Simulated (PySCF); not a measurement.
# How methods differ on the ionisation energy of Mt⁸⁴⁺

Mt⁸⁴⁺ [Ar] 3d7 (4F) → Mt⁸⁵⁺ [Ar] 3d6 (5D), as a difference of total energies. All numbers are calculated (PySCF 2.14, the spin-free X2C one-electron Hamiltonian (Gaussian nucleus), in an uncontracted even-tempered set (16 s from 32 bohr⁻², ratio 2.5; 13 p from 41 bohr⁻², ratio 2.5; 7 d from 41 bohr⁻², ratio 2.5; 4 f from 160 bohr⁻², ratio 2.7; 3 g from 240 bohr⁻², ratio 2.7)). Correlated levels: outer shells: [Ne] frozen; virtual orbitals above 40 to 60 times the deepest correlated orbital energy dropped. The calculations carry no spin-orbit coupling.

```tsv
method	ionisation energy (eV)
UHF	12270.9
LDA	12267.1
PBE	12269.9
PBE0	12270.7
r2SCAN	12273.5
r2SCANh	12273.4
M06-2X	12269.5
MP2 (outer shells)	12272.1
SCS-MP2 (outer shells)	12272.3
```

Spin-orbit coupling is strong in these open shells (close to jj coupling). The scalar numbers leave it out and a first-order estimate fails, so it can dominate the gap to the real levels.

Breit and QED terms and the two-electron picture change are absent.

For comparison: 12100 ± 200 eV (theoretical estimate listed by NIST; NIST Atomic Spectra Database, ionization energies).
